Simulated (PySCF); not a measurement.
# Simulated absorption spectrum

C6H6BF2N.
Geometry (PBE0-D3(BJ)/def2-SVP, Å), atoms numbered from 1 in this order:
```xyz
16
C6H6BF2N angstrom
N      2.5863   -0.5358   -0.1776
C      1.3003   -0.0491   -0.0960
C      1.0433    1.3326   -0.1636
C     -0.2585    1.8215   -0.1298
C     -1.3406    0.9519   -0.0279
C     -1.1094   -0.4303    0.0445
B     -2.2955   -1.4121    0.1798
F     -2.1138   -2.7175    0.3044
F     -3.5481   -0.9883    0.1827
C      0.2024   -0.9168    0.0113
H      3.3351    0.1030    0.0521
H      2.7390   -1.4790    0.1526
H      1.8835    2.0279   -0.2476
H     -0.4249    2.9002   -0.1834
H     -2.3622    1.3364   -0.0020
H      0.3765   -1.9953    0.0668
```

Theory: TDDFT CAM-B3LYP/def2-SVPD, vertical, gas phase, core orbitals frozen in the response (PySCF 2.14.0, density-fitted response routines).

Broadening: Gaussians 0.25 eV wide at half height, area fixed by f = 4.319×10⁻⁹ ∫ε dν̃. The width is an assumption, not a result. The curve ends short of the highest state used, and states not computed would add to its high-energy end.

(λ (nm), ε (L mol⁻¹ cm⁻¹)): (184.1, 18440), (187.9, 6116), (191.6, 2469), (195.4, 17169), (199.1, 59179), (202.9, 61650), (206.6, 21450), (210.4, 2842), (214.1, 781), (217.9, 922), (221.6, 1337), (225.3, 2980), (229.1, 4309), (232.8, 3195), (236.6, 1241), (240.3, 281), (244.1, 36), (247.8, 3), (251.6, 0), (255.3, 0), (259.1, 0), (262.8, 4), (266.6, 35), (270.3, 202), (274.1, 818), (277.8, 2211), (281.6, 4329), (285.3, 6081), (289.1, 6397), (292.8, 5136), (296.6, 3175), (300.3, 1580), (304.1, 620), (307.8, 205), (311.6, 55), (315.3, 13)

Question: Locate the maxima and give the states behind the curve.

Answer: 288 nm (4.31 eV), ε about 6500, made up of S1 (100%); 229 nm (5.41 eV), ε about 4300, made up of S2 (100%); 201 nm (6.17 eV), ε about 70000, made up of S4 (100%) (ε in L mol⁻¹ cm⁻¹; maxima over ε = 5, shares over 10%). At its high-energy end, 6.73 eV, the curve is still rising (ε about 18000, from S7). The states used: S1 4.31 eV (f 0.060); S2 5.41 eV (f 0.040); S3 5.71 eV (f 0.0076); S4 6.16 eV (f 0.651); S5 6.39 eV (f 0.0055); S6 6.60 eV (f 0.011); S7 6.78 eV (f 0.178); S8 6.94 eV (f 0.0063); S9 7.29 eV (f 0.0081); S10 7.33 eV (f 0.046).

Question: Does any computed singlet lie in the visible range?

Answer: No computed singlet lies in the visible range (380 to 750 nm); the lowest, at 288 nm, stands 1.04 eV above its violet end (3.26 eV).

Question: What would ε be at 6.17 eV, the highest of these maxima, with half the width (0.125 eV)?

Answer: About 140000 L mol⁻¹ cm⁻¹ against 70200, a factor of about 1.99; a lone state at its own centre would give exactly 2.

Question: On this curve, what absorbance would a 10⁻⁵ mol/L sample give at 280 nm over a 1 cm path?

Answer: 280 nm is 4.428 eV, where ε is about 3400 L mol⁻¹ cm⁻¹, so A = ε c l ≈ 0.034 (Beer–Lambert, with the gas-phase spectrum and the assumed width).

All these states lie below the vertical ionisation energy of 8.15 eV (ΔSCF).

Time and hardware: the TDDFT CAM-B3LYP/def2-SVPD run behind this (16 atoms in its input) took 5.8 min (wall time) on one thread of Arm Neoverse N1, with a peak memory of 1.4 GiB. The host was shared, so the time is rough.
